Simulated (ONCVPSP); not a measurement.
Transferability test, ONCV potential for copper

```json
{
 "Element": "Cu (Z = 29)",
 "Generator": "ONCVPSP 4.0.1",
 "Type": "optimised norm-conserving Vanderbilt (ONCV)",
 "Functional": "PBE",
 "Relativity": "fully relativistic",
 "Frozen core": "[Ne]",
 "Valence charge": "19",
 "Reference configuration": "3s2 3p6 3d10 4s1",
 "Partial waves": "3s+4s: rc 1.35 bohr, ncon 5, nbas 9, qcut 10.8 1/bohr, 2 projectors; 3p: rc 0.80 bohr, ncon 4, nbas 7, qcut 8.7 1/bohr, 2 projectors, debl 1.6 Ha; 3d: rc 1.40 bohr, ncon 4, nbas 9, qcut 12.8 1/bohr, 3 projectors, debl 2.8 Ha",
 "Local potential": "polynomial inside 0.65 bohr (lpopt 5, dvloc0 0 Ha)",
 "Core correction": "Teter function fitted to the true core (icmod 2), fcfact 0.6"
}
```

Open shells are filled in proportion to 2j + 1.

In the p channel the program set the typed energies aside and used -2.619, 0.250 Ha (j = l + 1/2; the other j can differ).

Energies are relative to the spin-unpolarised reference configuration 3s2 3p6 3d10 4s1; without spin polarisation the order of configurations can differ from experiment. Not all tests gave a result: 1 of 4 tests not solved or not reliable.

```
valence configuration  charge  ΔE all-electron (eV)  error AE − PS (meV)
     3s2 3p6 3d10 4s0      +1                 8.151                 +5.0
      3s2 3p6 3d9 4s0      +2                29.484                 +2.3
   3s2 3p6 3d10 4s0.5    +0.5                 3.164                 +2.4
```

Levels in the configuration 3s2 3p6 3d10 4s0.5:

| level | all-electron (eV) | pseudo (eV) |
| --- | --- | --- |
| 3s j=1/2 | -118.753 | -118.750 |
| 3p j=3/2 | -75.378 | -75.374 |
| 3p j=1/2 | -77.954 | -77.948 |
| 3d j=5/2 | -9.024 | -9.029 |
| 3d j=3/2 | -9.295 | -9.296 |
| 4s j=1/2 | -8.098 | -8.095 |

Note: ghosts flagged at negative energy: d3/2 at -4044.3 eV; GHOST(+) flagged for d5/2 at 217.9 eV. A true bound ghost makes a file unfit for plane-wave use.

The ONCVPSP run behind this took 5.3 s (wall time) on one thread (processor not recorded).
